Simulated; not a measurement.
Consider the ligand exchange at a Ge–C bond: `C[CH2][Ge][NH2]` + NH₃ → `[NH2][Ge][NH2]` + `CC`.

Calculated with an electronic-structure code (gas phase, PBE0-D4/def2-TZVP geometries, no zero-point term in ΔE). CBS: MP2 limit from def2 TZ/QZ plus the TZ coupled-cluster correction, frozen cores. This one scheme is used for every species. DFT in def2-TZVPP. HSE06 is defined as in plane-wave codes. For Ge outer-core shells are correlated without core-valence functions, which leaves a few kJ/mol of doubt a bond. Scalar relativity is left out up to krypton. Each species was taken in one conformer, which may not be the lowest.

```json
{"level": "LDA (SPW92)", "ΔE (kcal/mol)": "-19.0", "difference from CCSD(T)/CBS": "-1.1"}
{"level": "BLYP-D4", "ΔE (kcal/mol)": "-18.8", "difference from CCSD(T)/CBS": "-0.9"}
{"level": "HSE06-D4", "ΔE (kcal/mol)": "-18.4", "difference from CCSD(T)/CBS": "-0.5"}
{"level": "BHLYP-D4", "ΔE (kcal/mol)": "-20.0", "difference from CCSD(T)/CBS": "-2.1"}
{"level": "ωB97M-V", "ΔE (kcal/mol)": "-19.1", "difference from CCSD(T)/CBS": "-1.2"}
{"level": "B2PLYP", "ΔE (kcal/mol)": "-20.1", "difference from CCSD(T)/CBS": "-2.2"}
{"level": "r2SCAN0", "ΔE (kcal/mol)": "-20.0", "difference from CCSD(T)/CBS": "-2.1"}
{"level": "HSE06", "ΔE (kcal/mol)": "-19.2", "difference from CCSD(T)/CBS": "-1.3"}
{"level": "BHLYP", "ΔE (kcal/mol)": "-21.4", "difference from CCSD(T)/CBS": "-3.5"}
{"level": "CAM-B3LYP", "ΔE (kcal/mol)": "-21.3", "difference from CCSD(T)/CBS": "-3.4"}
{"level": "RPA@PBE/def2-TZVPP", "ΔE (kcal/mol)": "-17.2", "difference from CCSD(T)/CBS": "0.7"}
{"level": "CCSD(T)/def2-SVP", "ΔE (kcal/mol)": "-19.3", "difference from CCSD(T)/CBS": "-1.4"}
{"level": "HF/def2-TZVPP", "ΔE (kcal/mol)": "-22.5", "difference from CCSD(T)/CBS": "-4.6"}
{"level": "MP2/def2-TZVPP", "ΔE (kcal/mol)": "-18.4", "difference from CCSD(T)/CBS": "-0.5"}
{"level": "CCSD(T)/def2-TZVPP", "ΔE (kcal/mol)": "-17.9", "difference from CCSD(T)/CBS": "0.0"}
{"level": "MP2/CBS(def2)", "ΔE (kcal/mol)": "-18.3", "difference from CCSD(T)/CBS": "-0.4"}
{"level": "CCSD(T)/CBS", "ΔE (kcal/mol)": "-17.9", "difference from CCSD(T)/CBS": "0"}
```

Largest T1 diagnostic among the species: 0.013.

From BLYP to BHLYP (50 % exact exchange), in def2-TZVPP and without D4, ΔE moves by −0.8 kcal/mol. In def2-TZVPP, CCSD(T) changes the Hartree–Fock value by +4.6 kcal/mol (the triples alone add +0.6 kcal/mol) and MP2 changes it by +4.1 kcal/mol.

CCSD(T)/CBS has its own doubt, a few kJ/mol and more with outer-core shells, so smaller differences from it don't rank the levels.

Wall-clock times of runs on species here (4 to 11 atoms): BLYP-D4/def2-TZVPP single point (4 runs), 0.46 to 1.6 s each on 2 to 4 threads; BHLYP-D4/def2-TZVPP single point (4 runs), 0.65 to 2.3 s each on 2 to 4 threads; HSE06-D4/def2-TZVPP single point, 2.6 s on 2 threads; B97M-V/def2-TZVPP single point (4 runs), 1.2 to 7 s each on 2 to 4 threads; PBE0-D4/def2-TZVP relaxation (4 runs), 2.4 to 39 s each on 2 to 4 threads; PBE0-D4/def2-TZVP vibrational analysis (4 runs), 7.5 to 84 s each on 2 to 4 threads. They ran on AMD EPYC 7R13 or Intel Xeon 6975P-C (where recorded). Some hosts were shared with other jobs. The program was a development build.
